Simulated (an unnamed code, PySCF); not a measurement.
C4H6ClF, SMILES [C@@H]1(Cl)C[C@@]1(F)C. Atoms are numbered in the order given.

```xyz
12

C      2.0810    -0.8225    -0.3964
C      0.7047    -0.5343     0.1325
F      0.7387    -0.1050     1.4303
C     -0.5058    -1.3392    -0.2459
C     -0.3550     0.0831    -0.7379
Cl    -1.3902     1.3558    -0.0841
H      2.0375    -1.1377    -1.4490
H      2.7118     0.0772    -0.3250
H      2.5528    -1.6281     0.1881
H     -1.2342    -1.4935     0.5540
H     -0.4133    -2.1567    -0.9669
H     -0.1191     0.2543    -1.7914
```
Charge 0, spin multiplicity 1.

Geometry: B3LYP-D3(BJ)/def2-SVP. The structure was generated by enumeration; whether it is a known compound was not checked.

Two levels are set side by side: PBE-D3(BJ)/def2-SVP (unnamed code) and B3LYP-D3(BJ)/def2-SVP (unnamed code). Each level has its own optimised geometry; the coordinates shown are those of the second. Frequencies come from the Hessian of PySCF at each geometry. Differences are taken from unrounded values.

```csv
quantity,B3LYP-D3(BJ)
mean bond length (Å),1.311
bond C1–C2 (Å),1.502
bond C2–F3 (Å),1.367
bond C2–C4 (Å),1.502
bond C2–C5 (Å),1.504
bond C4–C5 (Å),1.513
bond C5–Cl6 (Å),1.766
bond C1–H7 (Å),1.100
bond C1–H8 (Å),1.101
bond C1–H9 (Å),1.102
bond C4–H10 (Å),1.093
bond C4–H11 (Å),1.094
bond C5–H12 (Å),1.093
highest harmonic wavenumber (cm⁻¹),3230
mean harmonic wavenumber (cm⁻¹),1342
zero-point energy (kcal/mol),57.55
```

What does PBE-D3(BJ) give, and how far is it from B3LYP-D3(BJ)? (The exact figures need the calculation; the answer reports its results.)


```
quantity                            PBE-D3(BJ)  PBE-D3(BJ) minus B3LYP-D3(BJ)
----------------------------------  ----------  -----------------------------
mean bond length (Å)                     1.317                          0.006
bond C1–C2 (Å)                           1.504                          0.002
bond C2–F3 (Å)                           1.374                          0.006
bond C2–C4 (Å)                           1.509                          0.007
bond C2–C5 (Å)                           1.512                          0.009
bond C4–C5 (Å)                           1.516                          0.004
bond C5–Cl6 (Å)                          1.765                         -0.001
bond C1–H7 (Å)                           1.107                          0.007
bond C1–H8 (Å)                           1.109                          0.007
bond C1–H9 (Å)                           1.109                          0.008
bond C4–H10 (Å)                          1.101                          0.008
bond C4–H11 (Å)                          1.102                          0.008
bond C5–H12 (Å)                          1.102                          0.009
highest harmonic wavenumber (cm⁻¹)        3169                            -61
mean harmonic wavenumber (cm⁻¹)           1306                            -36
zero-point energy (kcal/mol)             56.00                          -1.55
```

Exact exchange shortens and stiffens bonds; PBE has none. Differences between two approximate levels are no errors against the true value.
